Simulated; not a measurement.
Polarisabilities and homonuclear dispersion coefficients (atomic units). All-electron calculation, scalar-relativistic Kohn-Sham, LDA (Slater exchange, Perdew-Wang correlation), spin-polarised, spherical densities, finite nucleus; open shells are filled with parallel spins first (spin-orbit coupling, left out, can overturn this in heavy ions); Fermi nuclear charge, rms radius of each element as measured or else 0.836 A^(1/3) + 0.57 fm. Program: a radial shooting solver on a logarithmic mesh with Libxc functionals. Response by self-consistent Sternheimer equations with the Hartree and adiabatic LDA kernel, the relativistic mass of each level held fixed and spin-orbit coupling left out. For heavy and open-shell atoms this level of theory can miss by tens of per cent. "Uncoupled" leaves out the induced potential. Quadrupole and octupole values are given only where no p, d or f shell is open.

| species | configuration | alpha1 (bohr^3) | alpha1, uncoupled | alpha2 (bohr^5) | alpha3 (bohr^7) | C6 | C8 | recommended alpha1 |
|---|---|---|---|---|---|---|---|---|
| Re+ | [Xe] 4f14 5d5 6s1 | 29.07 | 49.84 | - | - | 245.0 | - | - |
| Nd+ | [Xe] 4f4 6s1 | 83.98 | 149.4 | - | - | 771.5 | - | - |
| Co2+ | [Ar] 3d7 | 3.799 | 4.755 | - | - | 10.92 | - | - |
| Db+ | [Rn] 5f14 6d2 7s2 | 39.38 | 73.33 | - | - | 420.8 | - | - |
| P | [Ne] 3s2 3p3 | 27.95 | 41.92 | - | - | 208.3 | - | 25 +/- 1 |
| C | [He] 2s2 2p2 | 13.38 | 17.91 | - | - | 54.13 | - | 11.3 +/- 0.4 |
| Zn+ | [Ar] 3d10 4s1 | 16.03 | 22.88 | 66.17 | 590.6 | 66.97 | 1635 | - |
| Mo+ | [Kr] 4d5 | 22.34 | 32.30 | - | - | 146.2 | - | - |
| Tl | [Hg] 6p1 | 78.61 | 106.1 | - | - | 797.5 | - | 50 +/- 2 |

Recommended values: Schwerdtfeger and Nagle, table of static dipole polarisabilities (2023 update), measured or computed.

Time and hardware: 9 timed runs behind this took 0.43 to 4.4 s of wall time each (median 1.8 s), on one thread (processor not recorded).
